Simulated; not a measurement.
Values are calculated unless marked as measured or tabulated.
Fl I, configuration [Rn] 5f14 6d10 7s2 7p2 (a chosen configuration; the ground configuration is not known).

Level of theory: scalar-relativistic Kohn-Sham, LDA (Slater exchange, VWN5 correlation), spin-unpolarised, spherical densities, finite nucleus; Fermi nuclear charge, rms radius 6.1 fm (estimated from 0.836 A^(1/3) + 0.57 fm) (a radial shooting solver on a logarithmic mesh with Libxc functionals).

Energy parts (eV):
total: -1339005.04
kinetic: 1800337.54
electron-nucleus: -3594298.90
Hartree: 473555.67
exchange-correlation: -18599.35

Orbitals (lengths in bohr, moments of r in powers of bohr; r(max) is where P^2 peaks):
orbital	occ.	eigenvalue (eV)	<1/r>	r(max)
1s	2	-201681.4	196.1	0.005014
2s	2	-41431.70	46.29	0.03310
2p	6	-30726.94	32.16	0.03108
3s	2	-11154.91	16.40	0.09621
3p	6	-8307.088	12.60	0.1055
3d	10	-6640.503	11.29	0.08758
4s	2	-3215.741	7.155	0.2134
4p	6	-2295.034	5.738	0.2407
4d	10	-1661.955	5.120	0.2437
4f	14	-1082.727	4.754	0.2048
5s	2	-851.0761	3.403	0.4241
5p	6	-542.2015	2.753	0.4888
5d	10	-309.8627	2.353	0.5371
6s	2	-162.8928	1.563	0.8342
5f	14	-98.5745	1.926	0.5885
6p	6	-77.8261	1.198	1.015
6d	10	-17.3438	0.8393	1.294
7s	2	-15.7212	0.5912	1.884
7p	2	-3.4532	0.3525	2.831

The highest occupied level is 7p at -3.453 eV. Summed over all electrons, <r^2> = 93.28 bohr^2, which gives a Langevin (diamagnetic) susceptibility term of -73.9 x 10^-6 cm^3/mol. The electron density at the nucleus is 4.863e+07 e/bohr^3 (large components only). The density falls to 0.001 e/bohr^3 at r = 4.84 bohr.

The run behind this took 0.21 s of wall time on one thread (processor not recorded).
